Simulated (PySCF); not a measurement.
A geometry optimisation, step by step.

Species: (Et2Ga-mu-NH2)2, C8H24Ga2N2.
Bonds: Ga1–C2, Ga1–C4, Ga1–N6, Ga1–N12, C2–C3, C4–C5, N6–Ga7, Ga7–C8, Ga7–C10, Ga7–N12, C8–C9, C10–C11. Hydrogens: H13, H14 on C2; H15, H16, H17 on C3; H18, H19 on C4; H20, H21, H22 on C5; H23, H24 on N6; H25, H26 on C8; H27, H28, H29 on C9; H30, H31 on C10; H32, H33, H34 on C11; H35, H36 on N12.

Method: PBE0-D3(BJ)/def2-SVP geometry optimisation, gas phase (PySCF 2.14.0); density fitting, grid level 1; the optimiser is geomeTRIC in internal coordinates, started from a GFN2-xTB structure with every atom displaced at random (about 0.03 Å). 6 of its 15 geometries are shown. The frame can shift and turn from step to step; on so coarse a grid that alone can change the energy by a few meV, and forces under 0.02 eV/Å are noise.

Step 0: E = -116377.4832 eV, largest atomic force 6.295 eV/Å
```
atom  x, y, z in Å  |  force x, y, z in eV/Å
Ga1     1.226    0.739    0.459   -1.353   1.601   0.040
C2      3.010   -0.044    0.315   -0.833   0.265   0.529
C3      3.563   -0.293    1.685    2.923   1.343   0.228
C4      0.632    2.445    1.521   -4.693  -4.161   0.534
C5     -0.910    2.829    1.152    1.489  -0.301   1.627
N6      0.288    0.891   -1.429    0.169   0.304  -0.125
Ga7    -1.051   -0.603   -0.978   -0.632   0.543  -0.313
C8     -0.490   -2.257   -2.049   -1.600  -0.077   2.097
C9      0.929   -2.649   -1.814    0.583  -0.758  -0.862
C10    -2.973    0.205   -0.841   -0.081  -0.795  -1.310
C11    -3.803   -0.328    0.344    2.181  -0.756  -0.775
N12    -0.177   -0.680    0.894   -0.733   1.702  -0.772
H13     2.887   -0.949   -0.253    0.159  -0.819  -0.504
H14     3.663    0.621   -0.223    0.482   0.482  -0.602
H15     4.596   -0.781    1.641   -0.977   0.415   0.109
H16     2.977   -0.904    2.316   -1.113  -1.044   0.909
H17     3.731    0.683    2.255   -0.234  -0.984  -0.583
H18     0.557    2.198    2.616    0.570   0.054  -0.612
H19     1.194    3.274    1.407    2.413   3.209  -0.477
H20    -1.638    2.000    1.205    0.377  -0.217  -0.154
H21    -1.339    3.582    1.866    0.484  -0.182  -0.477
H22    -0.920    3.234    0.162   -0.318   0.480  -1.024
H23    -0.089    1.811   -1.731    0.079  -0.701   0.618
H24     0.914    0.654   -2.208   -0.067  -0.183   0.286
H25    -0.698   -2.135   -3.088   -0.178   0.445  -1.289
H26    -1.201   -3.080   -1.746    0.516   0.453  -0.085
H27     1.139   -2.993   -0.789    0.183   0.382   0.026
H28     1.213   -3.492   -2.474   -0.013  -0.155   0.160
H29     1.598   -1.852   -2.165    0.328   0.195   0.532
H30    -3.523    0.005   -1.841    0.747  -0.024   1.285
H31    -2.950    1.298   -0.815    0.308   0.383   0.131
H32    -3.801   -1.447    0.244   -0.262   0.684   0.637
H33    -3.325    0.019    1.286   -0.297  -0.468  -0.099
H34    -4.793    0.052    0.306   -1.499   0.356   0.110
H35     0.231   -1.559    1.053    0.762  -1.744   0.396
H36    -0.805   -0.494    1.680    0.131   0.072  -0.191
```

Step 3: E = -116378.6450 eV, largest atomic force 0.116 eV/Å
```
atom  x, y, z in Å  |  force x, y, z in eV/Å
Ga1     1.124    0.801    0.438   -0.035   0.018  -0.032
C2      2.956    0.041    0.344    0.005   0.015   0.065
C3      3.555   -0.261    1.718   -0.039  -0.029  -0.021
C4      0.550    2.392    1.480    0.107   0.017   0.042
C5     -0.870    2.855    1.178   -0.061   0.055  -0.020
N6      0.291    0.872   -1.408    0.039  -0.044  -0.025
Ga7    -1.058   -0.586   -1.004    0.031  -0.010   0.033
C8     -0.556   -2.224   -2.011    0.010  -0.013  -0.022
C9      0.892   -2.679   -1.849   -0.003   0.036   0.050
C10    -2.897    0.159   -0.881    0.008   0.018  -0.021
C11    -3.711   -0.361    0.300   -0.046  -0.032   0.061
N12    -0.209   -0.674    0.837    0.001  -0.070  -0.013
H13     2.931   -0.878   -0.267   -0.012   0.009  -0.016
H14     3.603    0.748   -0.204    0.002  -0.007   0.002
H15     4.561   -0.709    1.655    0.007   0.011   0.005
H16     2.928   -0.967    2.289    0.027   0.015  -0.006
H17     3.643    0.649    2.334    0.004  -0.004   0.000
H18     0.641    2.124    2.548   -0.002   0.001   0.001
H19     1.268    3.219    1.332   -0.054  -0.041  -0.010
H20    -1.605    2.036    1.263    0.002   0.011   0.024
H21    -1.213    3.659    1.853    0.007  -0.001  -0.002
H22    -0.967    3.251    0.153    0.006  -0.026  -0.001
H23    -0.114    1.773   -1.657   -0.010  -0.004  -0.004
H24     0.940    0.627   -2.156   -0.003   0.030  -0.013
H25    -0.777   -2.045   -3.079   -0.013   0.004   0.017
H26    -1.241   -3.036   -1.707   -0.011   0.000  -0.018
H27     1.124   -2.952   -0.806   -0.002  -0.004  -0.005
H28     1.134   -3.561   -2.466    0.006  -0.012  -0.002
H29     1.611   -1.890   -2.125   -0.003  -0.005  -0.032
H30    -3.418   -0.074   -1.826    0.009   0.008   0.008
H31    -2.836    1.260   -0.837   -0.008   0.003  -0.015
H32    -3.779   -1.462    0.307    0.003   0.009  -0.018
H33    -3.270   -0.069    1.268    0.011   0.006  -0.016
H34    -4.748    0.020    0.304    0.028   0.001  -0.007
H35     0.221   -1.577    1.038   -0.007   0.025   0.011
H36    -0.844   -0.481    1.610   -0.001   0.012  -0.003
```

Step 6: E = -116378.6529 eV, largest atomic force 0.041 eV/Å
```
atom  x, y, z in Å  |  force x, y, z in eV/Å
Ga1     1.102    0.807    0.441    0.004  -0.025   0.028
C2      2.944    0.073    0.377    0.009  -0.011  -0.036
C3      3.539   -0.247    1.746    0.009   0.009   0.007
C4      0.531    2.410    1.466   -0.028   0.002  -0.013
C5     -0.900    2.874    1.208    0.016  -0.030   0.008
N6      0.307    0.844   -1.422   -0.016   0.030   0.011
Ga7    -1.041   -0.614   -1.013   -0.015  -0.026  -0.016
C8     -0.556   -2.256   -2.021   -0.009   0.007  -0.007
C9      0.896   -2.702   -1.877    0.004  -0.009  -0.007
C10    -2.874    0.151   -0.894    0.010   0.006   0.016
C11    -3.685   -0.361    0.295    0.016   0.009  -0.025
N12    -0.211   -0.691    0.832   -0.012   0.039   0.006
H13     2.937   -0.832   -0.256    0.000  -0.002   0.004
H14     3.588    0.797   -0.154    0.000   0.006   0.008
H15     4.559   -0.664    1.680   -0.002   0.001   0.001
H16     2.932   -0.984    2.297   -0.009  -0.010   0.003
H17     3.600    0.649    2.385   -0.003  -0.001   0.000
H18     0.667    2.180    2.538    0.004  -0.005  -0.004
H19     1.240    3.229    1.256    0.015   0.032   0.000
H20    -1.638    2.078    1.402    0.001   0.000   0.003
H21    -1.190    3.734    1.837    0.002   0.007  -0.008
H22    -1.049    3.186    0.161   -0.005   0.000  -0.004
H23    -0.116    1.736   -1.679   -0.002  -0.006  -0.007
H24     0.969    0.614   -2.163    0.008  -0.004   0.007
H25    -0.795   -2.078   -3.084    0.004   0.001  -0.004
H26    -1.238   -3.066   -1.708    0.009  -0.002   0.008
H27     1.155   -2.940   -0.831    0.003   0.008   0.002
H28     1.127   -3.604   -2.470   -0.003   0.000   0.004
H29     1.604   -1.922   -2.203    0.001  -0.001   0.002
H30    -3.400   -0.083   -1.836   -0.001  -0.005   0.000
H31    -2.807    1.252   -0.857   -0.001  -0.002   0.002
H32    -3.769   -1.460    0.294   -0.004  -0.001   0.005
H33    -3.225   -0.078    1.257   -0.004  -0.005   0.006
H34    -4.713    0.039    0.311   -0.011   0.003   0.004
H35     0.228   -1.583    1.057    0.013  -0.007  -0.001
H36    -0.859   -0.490    1.593   -0.005  -0.008  -0.004
```

Step 8: E = -116378.6561 eV, largest atomic force 0.034 eV/Å
```
atom  x, y, z in Å  |  force x, y, z in eV/Å
Ga1     1.093    0.815    0.442    0.030   0.006   0.002
C2      2.938    0.085    0.381   -0.020  -0.016  -0.018
C3      3.518   -0.260    1.750    0.002  -0.001   0.013
C4      0.525    2.434    1.444   -0.024   0.018  -0.015
C5     -0.923    2.858    1.213    0.019  -0.009   0.013
N6      0.306    0.841   -1.424   -0.011   0.009  -0.004
Ga7    -1.033   -0.627   -1.014   -0.004   0.013  -0.020
C8     -0.534   -2.270   -2.012    0.004   0.003   0.013
C9      0.926   -2.691   -1.872    0.002  -0.009  -0.022
C10    -2.864    0.143   -0.899   -0.018  -0.014   0.001
C11    -3.683   -0.359    0.289    0.002   0.012  -0.009
N12    -0.213   -0.684    0.837    0.009   0.005   0.009
H13     2.937   -0.810   -0.267    0.009   0.006   0.000
H14     3.585    0.819   -0.130    0.003   0.001   0.007
H15     4.543   -0.665    1.690   -0.002  -0.004  -0.003
H16     2.910   -1.015    2.277    0.002   0.004  -0.003
H17     3.562    0.622    2.410   -0.003   0.001   0.001
H18     0.695    2.238    2.518    0.009   0.004   0.002
H19     1.209    3.262    1.189   -0.005  -0.010   0.003
H20    -1.638    2.064    1.488   -0.002  -0.001  -0.006
H21    -1.204    3.751    1.798   -0.005   0.000  -0.001
H22    -1.120    3.101    0.156   -0.002   0.002   0.000
H23    -0.127    1.725   -1.690    0.003   0.002   0.006
H24     0.976    0.617   -2.158    0.000  -0.012   0.005
H25    -0.782   -2.108   -3.076   -0.001  -0.003   0.003
H26    -1.199   -3.088   -1.682    0.003  -0.003   0.002
H27     1.203   -2.888   -0.822    0.003   0.003   0.003
H28     1.164   -3.608   -2.437   -0.005   0.001   0.004
H29     1.618   -1.912   -2.234    0.001   0.002   0.008
H30    -3.390   -0.093   -1.840    0.001   0.002  -0.001
H31    -2.793    1.244   -0.866    0.008  -0.001   0.004
H32    -3.783   -1.457    0.287   -0.001  -0.003   0.001
H33    -3.222   -0.084    1.253    0.000  -0.001   0.002
H34    -4.706    0.055    0.304    0.002  -0.003   0.001
H35     0.235   -1.569    1.073   -0.006   0.003  -0.001
H36    -0.871   -0.484    1.589   -0.003  -0.008   0.002
```

Step 11: E = -116378.6580 eV, largest atomic force 0.035 eV/Å
```
atom  x, y, z in Å  |  force x, y, z in eV/Å
Ga1     1.095    0.842    0.433   -0.021   0.003  -0.013
C2      2.935    0.101    0.379    0.015   0.012   0.029
C3      3.480   -0.289    1.752   -0.008  -0.008  -0.014
C4      0.517    2.472    1.410    0.016  -0.018   0.015
C5     -0.951    2.841    1.222   -0.020   0.009  -0.007
N6      0.304    0.845   -1.435    0.008  -0.020   0.005
Ga7    -1.023   -0.630   -1.014    0.008   0.005   0.021
C8     -0.501   -2.288   -1.977    0.004  -0.003  -0.009
C9      0.969   -2.677   -1.855   -0.003   0.010   0.017
C10    -2.860    0.127   -0.912    0.012   0.005  -0.013
C11    -3.683   -0.365    0.274   -0.005  -0.014   0.012
N12    -0.208   -0.656    0.843   -0.005  -0.012  -0.001
H13     2.946   -0.774   -0.295   -0.005   0.001  -0.009
H14     3.599    0.847   -0.092    0.001   0.002   0.002
H15     4.504   -0.696    1.704    0.001   0.002   0.003
H16     2.856   -1.059    2.237   -0.001   0.000   0.004
H17     3.507    0.572    2.441    0.005   0.000  -0.001
H18     0.733    2.313    2.482   -0.001   0.006  -0.002
H19     1.165    3.312    1.109   -0.003   0.004  -0.014
H20    -1.629    2.035    1.551    0.002  -0.001  -0.001
H21    -1.241    3.746    1.783    0.004  -0.005   0.007
H22    -1.197    3.037    0.165    0.005   0.004   0.001
H23    -0.131    1.724   -1.713    0.004   0.003  -0.002
H24     0.980    0.611   -2.161   -0.004   0.007  -0.008
H25    -0.772   -2.163   -3.040   -0.007  -0.003  -0.001
H26    -1.142   -3.110   -1.613   -0.002   0.003   0.004
H27     1.274   -2.827   -0.806   -0.004  -0.006  -0.002
H28     1.209   -3.612   -2.389    0.005   0.000  -0.006
H29     1.639   -1.901   -2.262   -0.001  -0.001  -0.006
H30    -3.382   -0.114   -1.855    0.000   0.003   0.000
H31    -2.786    1.228   -0.885   -0.007   0.001   0.000
H32    -3.789   -1.463    0.277    0.002   0.003  -0.002
H33    -3.223   -0.091    1.239    0.001   0.002  -0.003
H34    -4.704    0.054    0.287    0.000   0.001  -0.002
H35     0.244   -1.536    1.090   -0.001  -0.004  -0.003
H36    -0.873   -0.457    1.590    0.006   0.009   0.001
```

Step 14: E = -116378.6584 eV, largest atomic force 0.029 eV/Å
```
atom  x, y, z in Å  |  force x, y, z in eV/Å
Ga1     1.094    0.890    0.413   -0.014  -0.021   0.013
C2      2.939    0.157    0.396    0.010   0.009  -0.006
C3      3.420   -0.323    1.763    0.004   0.001  -0.001
C4      0.492    2.534    1.351   -0.003  -0.001  -0.003
C5     -1.000    2.833    1.234    0.005  -0.004   0.001
N6      0.315    0.840   -1.457    0.012   0.002  -0.002
Ga7    -0.999   -0.638   -1.007   -0.005  -0.014   0.011
C8     -0.461   -2.319   -1.918   -0.018  -0.002  -0.014
C9      1.021   -2.667   -1.833    0.004   0.001   0.003
C10    -2.846    0.095   -0.935    0.011   0.016   0.005
C11    -3.676   -0.404    0.245    0.004  -0.002  -0.008
N12    -0.192   -0.615    0.853   -0.011   0.004  -0.011
H13     2.979   -0.672   -0.332    0.000   0.000  -0.001
H14     3.624    0.929    0.005   -0.003   0.004   0.004
H15     4.445   -0.732    1.735   -0.001  -0.001   0.000
H16     2.774   -1.119    2.171   -0.003  -0.001   0.001
H17     3.421    0.491    2.506    0.001   0.000   0.000
H18     0.778    2.439    2.414   -0.001   0.002   0.000
H19     1.081    3.387    0.971    0.007   0.007  -0.003
H20    -1.621    2.010    1.627    0.000  -0.001  -0.002
H21    -1.297    3.742    1.784   -0.001   0.000  -0.001
H22    -1.311    2.982    0.187   -0.001   0.002  -0.001
H23    -0.122    1.710   -1.758   -0.008  -0.005  -0.002
H24     0.994    0.593   -2.176    0.002   0.006   0.000
H25    -0.776   -2.252   -2.975    0.006   0.000   0.000
H26    -1.069   -3.138   -1.492    0.005   0.001   0.004
H27     1.368   -2.760   -0.790    0.000  -0.001   0.000
H28     1.266   -3.621   -2.332    0.001   0.002  -0.002
H29     1.655   -1.896   -2.302    0.001   0.002   0.004
H30    -3.353   -0.156   -1.883    0.001  -0.004  -0.001
H31    -2.789    1.197   -0.912   -0.006  -0.001   0.002
H32    -3.770   -1.503    0.247    0.001  -0.001   0.003
H33    -3.227   -0.123    1.212   -0.002   0.000   0.002
H34    -4.701    0.004    0.247   -0.004  -0.001   0.000
H35     0.265   -1.487    1.117    0.006   0.001   0.002
H36    -0.861   -0.407    1.593    0.004   0.004   0.002
```

**Question.** Summarise the path.

**Answer.** The energy falls by 113.40 kJ/mol from step 0 to step 14; nine tenths of that is first reached at step 1. It never rises by more than 0.2 meV. The largest force goes from 6.295 to 0.029 eV/Å. Among the bonds Ga1–C4 changes most, from 2.095 to 1.986 Å; the atoms move by 0.228 Å rms after alignment.

What follows is the cost of the whole optimisation. Hardware: Intel Xeon 6975P-C, 2 threads, shared host. Cost: 10 min wall, 22 min CPU, 3.6 GiB resident at most.
